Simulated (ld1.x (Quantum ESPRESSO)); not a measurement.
**Pseudopotential generation for Xe (Z = 54): ultrasoft, PBE, fully relativistic.**

ld1.x (Quantum ESPRESSO) 7.5 was run on this input:

```
&input
   title='Xe', zed=54., rel=2, dft='PBE', iswitch=3,
   config='[Kr] 4d10 5s2 5p6', rel_dist='average',
   nld=5, rlderiv=2.55, eminld=-6.0, emaxld=5.0, deld=0.02
 /
 &inputp
   pseudotype=3, tm=.true., lloc=-1, rcloc=1.05,
   nlcc=.false.,
   which_augfun='PSQ', rmatch_augfun_nc=.true.,
   file_pseudopw='Xe.UPF', file_wfcaegen='ae.wfc', file_wfcncgen='nc.wfc', file_beta='beta', file_chi='chi', file_wfcusgen='us.wfc'
 /
6
5S  1  0   2.00   0.00  1.15  1.60  0.0
5S  1  0   0.00   0.80  1.15  1.60  0.0
5P  2  1   6.00   0.00  2.05  2.35  0.0
5P  2  1   0.00   4.20  2.05  2.35  0.0
4D  3  2  10.00   0.00  1.20  1.35  0.0
4D  3  2   0.00  -1.20  1.20  1.35  0.0
 &test
   configts(1)='4d10 5s2 5p6'
 /
```

Command:

```bash
ld1.x < Xe.in > Xe.out
```

The program printed (shortened: banner, matrices, multipoles, cross overlaps and the repeated all-electron block are left out):

```
[... start of the log left out ...]

     --------------------- Generating US pseudopotential ---------------------

      Generating local potential from pseudized AE potential:
      Matching radius rcloc =   1.0500

      Local pseudo, rcloc= 1.063 Estimated cut-off energy=    22.06 Ry

     Fully relativistic calculation: |psi|^2

     Wfc 5S LC norm =  0.99986929 SC norm =  0.00012928 missing  0.00000143

     Wfc 5P LC norm =  0.99990948 SC norm =  0.00009012 missing  0.00000040

     Wfc 5P LC norm =  0.99991841 SC norm =  0.00007762 missing  0.00000398

     Wfc 4D LC norm =  0.99950609 SC norm =  0.00049391 missing  0.00000000

     Wfc 4D LC norm =  0.99951631 SC norm =  0.00048367 missing  0.00000002
      Wfc-us  5S rcutus= 1.586  Estimated cut-off energy=    17.44 Ry
      Wfc-us  5S rcutus= 1.586  Estimated cut-off energy=    20.64 Ry
      Wfc-us  5P rcutus= 2.366  Estimated cut-off energy=    14.10 Ry
      Wfc-us  5P rcutus= 2.366  Estimated cut-off energy=    13.96 Ry
      Wfc-us  5P rcutus= 2.366  Estimated cut-off energy=    29.25 Ry
      Wfc-us  5P rcutus= 2.366  Estimated cut-off energy=    28.69 Ry
      Wfc-us  4D rcutus= 1.365  Estimated cut-off energy=    64.89 Ry
      Wfc-us  4D rcutus= 1.365  Estimated cut-off energy=    64.78 Ry
      Wfc-us  4D rcutus= 1.365  Estimated cut-off energy=   107.68 Ry
      Wfc-us  4D rcutus= 1.365  Estimated cut-off energy=   106.28 Ry

 %%%%%%%%%%%%%%%%%%%%%%%%%%%%%%%%%%%%%%%%%%%%%%%%%%%%%%%%%%%%%%%%%%%%%%%%%%%%%%
     Error in routine find_q (1):
     problem finding q
 %%%%%%%%%%%%%%%%%%%%%%%%%%%%%%%%%%%%%%%%%%%%%%%%%%%%%%%%%%%%%%%%%%%%%%%%%%%%%%

     stopping ...
```

The run stopped because no Bessel wave vectors were found that match the logarithmic derivative at the chosen radius.

The run took about 0.83 s on one core of a shared server CPU.
